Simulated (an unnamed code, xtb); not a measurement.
Redistribution: C2H4ClF + C2H2FI → C2H4FI + C2H2ClF

Species: C2H4ClF (1-chloro-2-fluoroethane) `FCCCl`, singlet; C2H2FI `F/C=C/I`, singlet; C2H4FI (1-fluoro-2-iodoethane) `FCCI`, singlet; C2H2ClF (1-chloro-2-fluoroethylene) `F/C=C/Cl`, singlet. The partners trade Cl for I; both sit on C, so the bond types are kept.

Shapes, held fixed at every level: PBE0-D4/def2-TZVP. Flexible molecules stand in one conformer, not always the lowest. Programs: unnamed code, xtb 6.7.1. The zero-point and thermal change to 298 K, harmonic and unscaled (PBE0-D4/def2-TZVP), is +0.2 kJ/mol.

```
                level                    kind  ΔH(298 K) (kJ/mol)  less CCSD(T)/def2-TZVPP core time (sum over the molecules)
             GFN1-xTB          semi-empirical                -0.1                     +3.6                                  –
          HF/def2-SVP            Hartree–Fock                -2.7                     +1.0                                  –
     SPW92/def2-TZVPP                     LDA                -5.5                     -1.8                              8.4 s
    PBE-D4/def2-TZVPP                     GGA                -5.1                     -1.4                               18 s
 r2SCAN-D4/def2-TZVPP                meta-GGA                -4.5                     -0.8                               31 s
   PBE0-D4/def2-TZVPP           global hybrid                -4.3                     -0.6                               20 s
r2SCAN0-D4/def2-TZVPP           global hybrid                -4.1                     -0.4                               28 s
   wB97M-V/def2-TZVPP  range-separated hybrid                -2.9                     +0.8                               60 s
   CCSD(T)/def2-TZVPP   coupled cluster or CI                -3.7                      0.0                            7.6 min
```

The highest level, CCSD(T)/def2-TZVPP, gives ΔH(298 K) = -3.7 kJ/mol; the levels span -5.5 to -0.1. That is about zero within the method's error. The column of differences is taken from that level and isn't an error. No measured value is set beside it here. For atoms past krypton def2 sets carry core potentials with scalar relativity. Outer-core shells of I are correlated, in sets that cover them unevenly. Core time is wall time times threads, on shared x86 and Arm servers, and rough.

Cost, on various AMD EPYC and Intel Xeon processors (where recorded): CCSD(T)/def2-SVP single point in the unnamed code (4 runs, 6 to 8 atoms), 0.8 to 5.5 s each on 2 to 4 threads; r2SCAN-D4/def2-TZVPP single point in the unnamed code (4 runs, 6 to 8 atoms), 1.2 to 5.5 s each on 2 to 4 threads; PBE0-D4/def2-TZVP vibrational analysis in the unnamed code (4 runs, 6 to 8 atoms), 27 s to 2.1 min each on 2 to 4 threads. The times give a sense of scale, and aren't a controlled comparison. Some hosts were shared, and the unnamed code was a development build.
